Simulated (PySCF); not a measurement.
Electronic absorption of BMe2(k2-BH4)

Species: BMe2(k2-BH4), C2H10B2.
Z-matrix (Å and degrees, PBE0-D3(BJ)/def2-SVP geometry), rows numbered from 1:
```
B 
C   1  1.5820
H   2  1.1029  1  110.09
H   2  1.0998  1  114.17  3  -121.81
H   2  1.1030  1  109.94  3   116.42
C   1  1.5823  2  121.49  3   -59.34
H   6  1.1027  1  110.14  2    57.70
H   6  1.1027  1  109.87  2   -58.68
H   6  1.0998  1  114.23  2   179.64
B   1  1.7908  2  119.22  3   120.85
H  10  1.2060  1  119.00  2     0.04
H  10  1.2058  1  119.28  2   179.95
H  10  1.2997  1   49.68  2   -90.01
H  10  1.2989  1   49.75 13  -179.99
```

Method: TDDFT CAM-B3LYP/def2-SVPD, vertical, gas phase, core orbitals frozen in the response in PySCF 2.14.0, density-fitted response routines.

| state | λ (nm) | E (eV) | f | \|μ\| (D) | symmetry | main configurations (H = HOMO, L = LUMO) |
| --- | --- | --- | --- | --- | --- | --- |
| S1 | 173.0 | 7.17 | 0.0000 | 0.01 | – | H→L+1 (96%) |
| S2 | 159.2 | 7.79 | 0.0001 | 0.05 | – | H-1→L+1 (95%) |
| S3 | 152.9 | 8.11 | 0.0000 | 0.02 | – | H-2→L+1 (93%) |
| S4 | 152.1 | 8.15 | 0.042 | 1.16 | B1 or B2 | H→L (93%) |
| S5 | 141.5 | 8.76 | 0.054 | 1.27 | A1 | H-1→L (93%) |
| S6 | 137.6 | 9.01 | 0.0000 | 0.01 | – | H-2→L (77%), H→L+2 (16%) |
| S7 | 133.7 | 9.27 | 0.319 | 3.01 | A1 | H-3→L+1 (91%) |
| S8 | 129.7 | 9.56 | 0.0026 | 0.27 | B1 or B2 | H-3→L (92%) |
| S9 | 129.2 | 9.60 | 0.0003 | 0.09 | – | H→L+2 (65%), H-2→L (15%) |
| S10 | 127.6 | 9.71 | 0.127 | 1.86 | B1 or B2 | H→L+4 (73%), H-2→L+2 (11%) |

Triplets (Tamm–Dancoff): T1 6.76 eV, H→L+1 (94%); T2 7.32 eV, H-1→L+1 (93%); T3 7.74 eV, H-2→L+1 (88%); T4 7.96 eV, H-3→L+1 (84%), H-8→L+1 (11%).

The lowest singlet comes at 173 nm (691 kJ/mol) in the vacuum ultraviolet; it is dark (f under 0.0005); its leading configuration is HOMO→LUMO+1 (96%). The most intense listed level is S7 at 9.27 eV (134 nm, f = 0.319), 2.10 eV above S1. Löwdin shares by element: HOMO boron 36%, carbon 35% (atoms not listed hold the other 29%); LUMO (one of a set within 0.03 eV) boron 61%, carbon 11% (atoms not listed hold the other 28%). Of the 10 states listed, 4 reach f = 0.01 and 5 stay under 0.0005. The listed states span 2.55 eV. Weighted by f, the mean energy of these states is 9.24 eV. The vertical ionisation energy (ΔSCF) is 11.23 eV, 1.52 eV above S10. Symmetry labels in C2v follow from the direction of the transition dipole and are given only for states with f of 0.002 or more; B1 and B2 swap with the choice of axes. The window holds the lowest 10 singlets.

Hardware: an Intel Xeon at 2.70 GHz with one thread, shared host with 64 logical CPUs at a one-minute load of 63. Cost: 1.9 min wall (with the writing of density and orbital grids), 0.86 GiB resident at most.
